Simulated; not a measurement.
All-electron atom: Ho II in [Xe] 4f11 7s1 (not the ground configuration). Method: Dirac Kohn-Sham, PBEsol, spin-unpolarised, spherical densities, point nucleus; open shells fill j = l - 1/2 first; computed with a radial shooting solver on a logarithmic mesh with Libxc functionals.

Normalised radial functions P(r) = r R(r) (large component), r in bohr:

r,5s1/2,4f5/2,4f7/2
0.001438,0.0631,0.0000,0.0000
0.002362,0.0906,0.0000,0.0000
0.003848,0.1232,0.0000,0.0000
0.006319,0.1543,0.0000,0.0000
0.01038,0.1622,0.0001,0.0000
0.0169,0.1100,0.0003,0.0003
0.02776,-0.0377,0.0017,0.0016
0.04522,-0.2222,0.0091,0.0084
0.07425,-0.2051,0.0423,0.0400
0.1219,0.1897,0.1609,0.1547
0.1986,0.3264,0.4534,0.4407
0.3262,-0.3669,0.8915,0.8745
0.5357,-0.3054,1.1068,1.0955
0.8726,0.8141,0.8724,0.8735
1.433,0.8980,0.4719,0.4816
2.334,0.2637,0.1844,0.1945
3.833,0.0180,0.0445,0.0497
6.295,0.0001,0.0050,0.0062
10.25,0.0000,0.0002,0.0002
16.84,0.0000,0.0000,0.0000

5s1/2: eigenvalue -60.426 eV, 4 radial nodes at r = 0.0251, 0.0996, 0.260, 0.616 bohr, <r> = 1.28 bohr, 90 % of the charge inside 1.85 bohr. 4f5/2: eigenvalue -13.612 eV, 0 radial nodes, <r> = 0.835 bohr, 90 % of the charge inside 1.46 bohr. 4f7/2: eigenvalue -12.634 eV, 0 radial nodes, <r> = 0.854 bohr, 90 % of the charge inside 1.50 bohr.

Run time: the run behind this needed 0.23 s of wall time on one thread (processor not recorded).
